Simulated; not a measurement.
All-electron atom: Np in [Rn] 5f4 6d1 7s2.

All-electron calculation, Dirac Kohn-Sham, LDA (Slater exchange, Perdew-Wang correlation), spin-unpolarised, spherical densities, point nucleus; open shells are shared between the two j in proportion to 2j + 1. Program: a radial shooting solver on a logarithmic mesh with Libxc functionals.

Energy parts (hartree):
total: -28864.9842
kinetic: 35633.2874
electron-nucleus: -74771.8432
Hartree: 10747.4007
exchange-correlation: -473.8290

Orbitals (lengths in bohr, moments of r in powers of bohr; r(max) is where P^2 peaks):
orbital     occ.  eigenvalue (hartree)      <r^2>    r(max)      <r>  small-component weight
1s1/2          2             -4367.713  0.0002537  0.007957  0.01343                1.31e-01
2s1/2          2             -819.1205   0.003732   0.04774  0.05558                3.09e-02
2p1/2          2             -790.1133   0.002566   0.03397  0.04495                3.10e-02
2p3/2          4             -641.7210   0.003731   0.04305  0.05532                2.61e-02
3s1/2          2             -207.5114    0.02416    0.1349   0.1448                1.06e-02
3p1/2          2             -194.3399    0.02168    0.1248   0.1360                1.06e-02
3p3/2          4             -160.0532    0.02780    0.1428   0.1546                9.12e-03
3d3/2          4             -139.2916    0.02082    0.1096   0.1332                9.02e-03
3d5/2          6             -132.3765    0.02245    0.1144   0.1387                8.66e-03
4s1/2          2             -53.21360     0.1118    0.2999   0.3145                3.87e-03
4p1/2          2             -47.26958     0.1114    0.2958   0.3127                3.77e-03
4p3/2          4             -38.27154     0.1389    0.3308   0.3496                3.20e-03
4d3/2          4             -28.83422     0.1378    0.3182   0.3458                3.00e-03
4d5/2          6             -27.18572     0.1465    0.3282   0.3568                2.86e-03
4f5/2          6             -14.76407     0.1392    0.2781   0.3449                2.52e-03
4f7/2          8             -14.33033     0.1435    0.2824   0.3503                2.47e-03
5s1/2          2             -11.92608     0.4768    0.6211   0.6529                1.26e-03
5p1/2          2              -9.59614     0.5170    0.6383   0.6784                1.17e-03
5p3/2          4              -7.42319     0.6453    0.7109   0.7581                9.70e-04
5d3/2          4              -4.02027     0.8140    0.7664   0.8465                7.75e-04
5d5/2          6              -3.69747     0.8692    0.7902   0.8747                7.31e-04
5f5/2    1.71429              -0.17768      2.434     1.012    1.393                3.27e-04
5f7/2    2.28571              -0.14218      2.641     1.032    1.444                3.10e-04
6s1/2          2              -1.83404      2.310     1.317    1.438                3.09e-04
6p1/2          2              -1.15554      2.910     1.436    1.608                2.46e-04
6p3/2          4              -0.79978      3.887     1.635    1.856                1.85e-04
6d3/2        0.4              -0.10107      11.53     2.300    3.099                6.59e-05
6d5/2        0.6              -0.08188      13.38     2.435    3.330                5.68e-05
7s1/2          2              -0.16455      17.82     3.392    3.969                3.79e-05

The highest occupied level is 6d5/2 at -2.228 eV. Summed over all electrons, <r^2> = 102.4 bohr^2, which gives a Langevin (diamagnetic) susceptibility term of -81.1 x 10^-6 cm^3/mol. For comparison, the ionisation energy in NIST's Atomic Spectra Database is 6.266 eV (measured). In exact Kohn-Sham theory the highest level is minus the ionisation energy, but local and semilocal functionals leave it too shallow, through self-interaction and a potential that decays too fast; potentials with the right tail come closer.

Beside tabulated values, note that spin-unpolarised runs miss the spin-polarisation part of the exchange energy of open shells.

Timing: the calculation behind this took 5.6 s on one thread (processor not recorded).
